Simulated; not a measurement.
Reactions of CH9AlBNSi, SMILES `BC[SiH2][NH][AlH2]`.

Isolated molecules relaxed with PBE0-D4/def2-TZVP; ΔE leaves out vibrations. CBS: MP2 limit from def2 TZ/QZ plus the TZ coupled-cluster correction, frozen cores. This one scheme is used for every species. Functionals use def2-TZVPP. For Ge outer-core shells are correlated without core-valence functions, which leaves a few kJ/mol of doubt a bond. Scalar relativity is left out up to krypton. Each species was taken in one conformer, which may not be the lowest.

| reaction | CCSD(T)/CBS(def2) (eV) |
| --- | --- |
| `BC[SiH2][NH][AlH2]` + SiH₄ → `[AlH2][NH][SiH2][SiH3]` + `BC` | 0.24 |
| `BC[SiH2][NH][AlH2]` + `N[SiH]([SiH3])S` → `BN[SiH]([SiH3])S` + `C[SiH2][NH][AlH2]` | -1.30 |
| `BC[SiH2][NH][AlH2]` + `NCCN` → `BNCCN` + `C[SiH2][NH][AlH2]` | -1.49 |
| `BC[SiH2][NH][AlH2]` + `N[SiH3]` → `BCN[SiH3]` + `[AlH2][NH][SiH3]` | 1.09 |
| `BC[SiH2][NH][AlH2]` + `O[SiH3]` → `BCO[SiH3]` + `[AlH2][NH][SiH3]` | 1.26 |
| `BC[SiH2][NH][AlH2]` + `[OH][GeH2][F]` → `O[SiH2][NH][AlH2]` + `B[CH2][GeH2][F]` | -0.61 |
| `BC[SiH2][NH][AlH2]` + `B[SiH2]N` → `B[SiH2]B` + `NC[SiH2][NH][AlH2]` | ? |
| `BC[SiH2][NH][AlH2]` + `O[SiH2]O` → `BC[SiH2]O` + `O[SiH2][NH][AlH2]` | 0.08 |
| `BC[SiH2][NH][AlH2]` + `[CH3][AlH][OH]` → `B[O][AlH][CH3]` + `C[SiH2][NH][AlH2]` | ? |
| `BC[SiH2][NH][AlH2]` + `N[CH](F)[GeH3]` → `[AlH2][NH][SiH2][GeH3]` + `BCC(N)F` | ? |

**Question.** Fill in the missing values. (Best estimate.)

**Answer.** The calculation gave: `BC[SiH2][NH][AlH2]` + `B[SiH2]N` → `B[SiH2]B` + `NC[SiH2][NH][AlH2]`: +1.79 eV; `BC[SiH2][NH][AlH2]` + `[CH3][AlH][OH]` → `B[O][AlH][CH3]` + `C[SiH2][NH][AlH2]`: -1.27 eV; `BC[SiH2][NH][AlH2]` + `N[CH](F)[GeH3]` → `[AlH2][NH][SiH2][GeH3]` + `BCC(N)F`: -0.03 eV.

Largest T1 diagnostic: 0.015, for `B[SiH2]B`.

Wall times of runs on species here (5 to 14 atoms): PBE0-D4/def2-TZVPP single point (27 runs), 0.45 to 4.5 s each; PBE0-D4/def2-TZVP vibrational analysis (18 runs), 9 s to 3.2 min each. They ran on 2 to 4 threads of various AMD EPYC, Arm Neoverse and Intel Xeon processors (where recorded). Some hosts were shared, so the times are rough. The program was a development build.
